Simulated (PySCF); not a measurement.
In(F)2(Cl)(SH2) (ClF2H2InS), SMILES S.[F][In]([Cl])[F] (of its parts, which are bonded in the computed structure), neutral, multiplicity 1.

The structure is a stationary point at PBE-D3(BJ)/def2-SVP. The def2 effective core potentials stand for the cores of In; spin–orbit coupling is left out.

These are PySCF with CAM-B3LYP/def2-TZVP values and carry that method's errors.

Symmetry labels are those of the subgroup Cs that the program uses (full group Cs).

### Question
List the valence orbital energies around the gap with their symmetry. (Estimate from the structure and the level; the computed values follow.)

### Answer

| orbital | symmetry | energy (eV) |
|---|---|---|
| HOMO−7 | A' | -12.63 |
| HOMO−6 | A' | -12.50 |
| HOMO−5 | A" | -12.12 |
| HOMO−4 | A" | -12.04 |
| HOMO−3 | A' | -11.71 |
| HOMO−2 | A' | -11.08 |
| HOMO−1 | A" | -10.77 |
| HOMO | A' | -10.69 |
| LUMO | A' | -1.68 |
| LUMO+1 | A" | 0.36 |
| LUMO+2 | A' | 0.38 |
| LUMO+3 | A' | 0.68 |
